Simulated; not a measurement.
Reactions of BClH$_{8}$Si$_{3}$ (`B[SiH2][SiH2][SiH2]Cl`).

Isolated molecules relaxed with PBE0-D4/def2-TZVP; ΔE leaves out vibrations. CCSD(T)/CBS is the MP2 limit (def2-TZVPP, def2-QZVPP) plus CCSD(T) − MP2 in def2-TZVPP, frozen cores. This one scheme is used for every species, atoms too. For atomizations the MP2-based limit and the directly extrapolated one differ by several kJ/mol either way, and by 10 to 25 for some Ge, Se and Sn compounds, so smaller differences from it don't rank the levels. Functionals use def2-TZVPP. No spin–orbit coupling; open shells (•) take unrestricted orbitals. Spin–orbit coupling would lower the free atoms: a little for B, Cl, Si. One conformer a species, not always the lowest. Close contacts that the SMILES don't draw, and that count in the energies: Cl···B 2.10 Å in `B[SiH2][SiH2][SiH2]Cl`; Cl···B 2.28 Å in `B[SiH2][SiH2]Cl`.

```csv
reaction,ωB97M-V (kJ/mol),MP2/CBS(def2) (kJ/mol),HF/CBS(def2) (kJ/mol),PBE-D4 (kJ/mol),CCSD(T)/CBS(def2) (kJ/mol)
`B[SiH2][SiH2][SiH2]Cl` → `B[SiH2][SiH2]Cl` + `[SiH2]`,261,288,224,289,270
`B[SiH2][SiH2][SiH2]Cl` + `OBF` → `B[SiH2]OBF` + `[SiH3][SiH2]Cl`,-46,-44,-140,-4,-48
`B[SiH2][SiH2][SiH2]Cl` + `N[SiH2]F` → `B[SiH2]N[SiH2]F` + `[SiH3][SiH2]Cl`,-13,-8,-69,24,-10
`B[SiH2][SiH2][SiH2]Cl` + HCl → `B[SiH2][SiH2]Cl` + `[SiH3]Cl`,-64,-64,-100,-38,-58
`B[SiH2][SiH2][SiH2]Cl` + `O[SiH](F)S` → `O[SiH](F)S[SiH2]Cl` + `B[SiH2][SiH3]`,-44,-47,-102,-18,-44
`B[SiH2][SiH2][SiH2]Cl` + SiH₄ → `B[SiH2][SiH2][SiH3]` + `[SiH3]Cl`,21,23,-38,34,16
`B[SiH2][SiH2][SiH2]Cl` → `B[SiH2][SiH3]` + `[SiH]Cl`,212,240,141,240,219
`B[SiH2][SiH2][SiH2]Cl` → B• + Cl• + 8 H• + 3 Si•,3914,3896,2979,3902,3902
`B[SiH2][SiH2][SiH2]Cl` + H₂ → `B[SiH2][SiH3]` + `[SiH3]Cl`,4,14,-86,36,5
`B[SiH2][SiH2][SiH2]Cl` + CH₃NH₂ → `B[SiH2]CN` + `[SiH3][SiH2]Cl`,50,56,-16,80,51
```

Largest T1 diagnostic: 0.014, for `B[SiH2][SiH2][SiH3]`.

Wall times of runs on species here (2 to 13 atoms): PBE-D4/def2-TZVPP single point (19 runs), 0.1 to 4.3 s each on 2 to 4 threads, plus one NVIDIA H100 GPU for one of the runs; PBE0-D4/def2-TZVP vibrational analysis (18 runs), 0.15 s to 4.8 min each on 2 to 4 threads. They ran on various AMD EPYC, Arm Neoverse and Intel Xeon processors (where recorded). Some hosts and some GPUs were shared with other jobs. The program was a development build.
